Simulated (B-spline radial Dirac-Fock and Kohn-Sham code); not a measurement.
**EELS cross sections of the Cs M2 edge**

System: atomic cesium in the configuration [Xe] 6s1. These are calculated numbers from a radial B-spline solver; the model is the first Born approximation with generalised oscillator strengths from a Dirac-Hartree-Slater potential (longitudinal and transverse terms; continuum final states only, so no white lines or fine structure). The edge is taken at 1071.0 eV (tabulated value).

Input file task.json (cfg lists n, l and occupation; rrms is the nuclear radius in fm):

```json
{"items": [{
  "Z": 55,
  "q": 0,
  "cfg": [[1, 0, 2], [2, 0, 2], [2, 1, 6], [3, 0, 2], [3, 1, 6], [3, 2, 10], [4, 0, 2], [4, 1, 6], [4, 2, 10], [5, 0, 2], [5, 1, 6], [6, 0, 1]],
  "A": 133,
  "rrms": 4.8041,
  "do": "eels",
  "beams": [[60, 5], [60, 10], [60, 50], [60, 100], [80, 5], [80, 20], [80, 50], [100, 5], [100, 10], [120, 10], [200, 5], [300, 20], [300, 50], [300, 100]],
  "edges": {"M2": 1071.0}
}]}
```

Launch: `python xray2_run.py task.json out`

Edge shape dσ/dE in barn per eV:

| E − edge (eV) | 60 kV, 100 mrad | 200 kV, 5 mrad | 300 kV, 50 mrad |
| --- | --- | --- | --- |
| 1 | 6.35 | 1.00 | 2.99 |
| 3 | 19.3 | 0.949 | 7.72 |
| 6 | 15.3 | 0.793 | 6.18 |
| 10 | 8.33 | 0.665 | 3.51 |
| 15 | 7.42 | 0.634 | 3.16 |
| 20 | 7.16 | 0.627 | 3.06 |
| 30 | 6.67 | 0.617 | 2.88 |
| 40 | 6.30 | 0.601 | 2.74 |
| 50 | 6.05 | 0.582 | 2.64 |
| 65 | 5.78 | 0.557 | 2.53 |
| 80 | 5.54 | 0.537 | 2.44 |
| 100 | 5.27 | 0.510 | 2.33 |
| 125 | 4.97 | 0.476 | 2.21 |
| 150 | 4.70 | 0.445 | 2.10 |
| 200 | 4.21 | 0.389 | 1.90 |
| 250 | 3.78 | 0.340 | 1.72 |
| 300 | 3.41 | 0.299 | 1.57 |

For the first setting the maximum lies 3 eV above the edge. The intensity 300 eV above the edge is 18 % of the maximum.
